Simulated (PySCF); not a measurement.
## Telling isomers of C₅H₁₃NSi apart by NMR

Level of theory: NMR shieldings at PBE0/pcSseg-1/GIAO, structure optimised with GFN2-xTB, in PySCF 2.14.0 with density-fitted response routines (one averaged value for each set of equivalent atoms, relativity neglected, in vacuum, a single conformation).

Chemical shifts δ = σref − σ; ¹H (31.72 ppm), ¹³C (186.93 ppm) vs TMS, all at this level. Where no couplings were computed, multiplicities follow the n + 1 count of equivalent neighbours, and m marks all less simple cases (inequivalent or close neighbours, rings, F or P nearby). Shifts are as computed. Against solution values, carbons near 30 ppm lie about +3 ppm off and those near 130 ppm about +5 ppm. Of 1211 compounds with measured shifts, 218 miss one by over three times the rms of a fit or turn the order of signals round; such compounds aren't used in these exercises. OH and NH positions are gas-phase values without hydrogen bonding to other molecules.

(1) Tabulate the signals of `C=CN([SiH3])C(C)C`, `CC[C@H]1C[Si@@H](N)C1`, `CN[Si@H]1C[C@H](C)C1` and their relative energies.

(2) What is the quickest way to tell C=CN([SiH3])C(C)C from CC[C@H]1C[Si@@H](N)C1?

(3) What is the quickest way to tell CC[C@H]1C[Si@@H](N)C1 from CN[Si@H]1C[C@H](C)C1?

(4) What is the quickest way to tell C=CN([SiH3])C(C)C from CN[Si@H]1C[C@H](C)C1?

Results:

(1) 
| SMILES | carbon types | δC | δH | E rel. (kcal/mol) |
| --- | --- | --- | --- | --- |
| C=CN([SiH3])C(C)C | 2×CH 1×CH2 2×CH3 | 143.6, 88.9, 55.8, 25.2 | 6.52 (m, 1H), 4.70 (s, 3H), 4.20 (m, 1H), 3.98 (m, 1H), 3.25 (sept, 1H), 1.18 (d, 6H) | 21.0 |
| CC[C@H]1C[Si@@H](N)C1 | 1×CH 3×CH2 1×CH3 | 39.8, 32.7, 23.4, 14.3 | 5.62 (m, 1H), 1.91 (m, 1H), 1.55 (m, 2H), 1.47 (m, 2H), 0.96 (t, 3H), 0.89 (m, 2H), 0.34 (br s, 2H) | 0.0 |
| CN[Si@H]1C[C@H](C)C1 | 1×CH 2×CH2 2×CH3 | 33.2, 29.9, 29.4, 24.7 | 5.23 (m, 1H), 2.86 (s, 3H), 2.20 (m, 1H), 1.72 (m, 2H), 1.08 (d, 3H), 1.02 (m, 2H), 0.34 (br s, 1H) | 7.1 |

Energies are electronic energies at PBE0/pcSseg-1 on these geometries, without zero-point or thermal terms, each for the one conformer computed, which needn't be the lowest.

(2) Both give the same number of carbon signals, but DEPT or the intensities differ. The first has an alkene carbon bearing nitrogen (CH) at 143.6 ppm, the second an sp3 CH2 bonded to Si at 23.4 ppm. Their most deshielded carbons lie at 143.6 and 39.8 ppm. In the proton spectra the most deshielded non-exchanging signals are 6.52 (m, 1H) and 5.62 (m, 1H).

(3) Both give the same number of carbon signals, but DEPT or the intensities differ. The first has a methyl carbon (CH3) at 14.3 ppm, the second a methyl carbon bonded to N (CH3) at 33.2 ppm. Their most deshielded carbons lie at 39.8 and 33.2 ppm.

(4) Both give the same number of carbon signals, but DEPT or the intensities differ. The first has an alkene carbon bearing nitrogen (CH) at 143.6 ppm, the second an sp3 CH2 bonded to Si at 29.9 ppm. Their most deshielded carbons lie at 143.6 and 33.2 ppm. In the proton spectra the most deshielded non-exchanging signals are 6.52 (m, 1H) and 5.23 (m, 1H).

Run times: 3 timed runs behind this (PBE0/pcSseg-1 NMR shielding; inputs of 20 atoms) took 23 s to 1.7 min of wall time each, on one thread of various Arm Neoverse and Intel Xeon processors. The hosts were shared with other jobs, which can slow a run.
